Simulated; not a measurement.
Isoelectronic series with 12 electrons, all held in the configuration [Ne] 3s2, which need not be the ground one along the series. Calculated with a radial shooting solver on a logarithmic mesh with Libxc functionals: scalar-relativistic Kohn-Sham, BLYP, spin-polarised, spherical densities, finite nucleus; Fermi nuclear charge, rms radius of each element as measured or else 0.836 A^(1/3) + 0.57 fm. Total energies (hartree) and mean radii <r> (bohr):

ion     E (hartree)       3s       2p       2s        1s
Re63+   -11929.5442   0.1803  0.06716  0.07518   0.01803
Hg68+   -13785.3622   0.1658  0.06222  0.06902   0.01658
At73+   -15816.7421   0.1530  0.05786  0.06351   0.01528
Th78+   -18038.0403   0.1415  0.05398  0.05853   0.01409
Am83+   -20468.2393   0.1311  0.05051  0.05398   0.01300
Fm88+   -23130.9147   0.1216  0.04737  0.04979   0.01199
Db93+   -26053.1434   0.1128  0.04452  0.04588   0.01104
Ds98+   -29271.3451   0.1046  0.04192  0.04222   0.01015
Mc103+  -32833.7523  0.09690  0.03954  0.03876  0.009293

Cost: 9 timed runs behind this took 0.13 to 5.4 s of wall time each (median 0.13 s), on one thread of Arm Neoverse N1. The hosts were shared with other jobs, which can slow a run.
